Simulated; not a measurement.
`CC[SiH2]S` + `C[CH](C)[SbH2]` → `CC[SiH2][SbH2]` + `CC(C)S`  (formal exchange of groups at the Si–S bond)

Gas-phase electronic energies from the program, PBE0-D4/def2-TZVP geometries. CCSD(T)/CBS is the MP2 limit (def2-TZVPP, def2-QZVPP) plus CCSD(T) − MP2 in def2-TZVPP, frozen cores. Functionals use def2-TZVPP. B3LYP here is the variant with VWN-RPA as its local correlation; programs differ in this. def2 core potentials past Kr. For Sb outer-core shells are correlated without core-valence functions, which leaves a few kJ/mol of doubt a bond. Each species was taken in one conformer, which may not be the lowest.

```
         species  B3LYP energy (Eh)
     `CC[SiH2]S`         -768.84475
`C[CH](C)[SbH2]`         -360.10727
`CC[SiH2][SbH2]`         -611.52518
        `CC(C)S`         -517.41293
```

Work out ΔE.

ΔE = (-611.52518) + (-517.41293) − (-768.84475) − (-360.10727) = 0.01391 Eh = +0.38 eV. CCSD(T)/CBS gives +0.41 eV.

Largest T1 diagnostic among the species: 0.012.

In def2-TZVPP, CCSD(T) changes the Hartree–Fock value by +0.04 eV (the triples alone add +0.00 eV) and MP2 changes it by +0.07 eV.

Wall times of runs on species here (12 to 13 atoms): PBE0-D4/def2-TZVPP single point (4 runs), 1.8 to 3 s each; PBE0-D4/def2-TZVP vibrational analysis (3 runs), 93 s to 2.6 min each. They ran on 4 threads of Intel Xeon Platinum 8259CL or Intel Xeon Platinum 8581C (where recorded). Some hosts were shared, so the times are rough. The program was a development build.
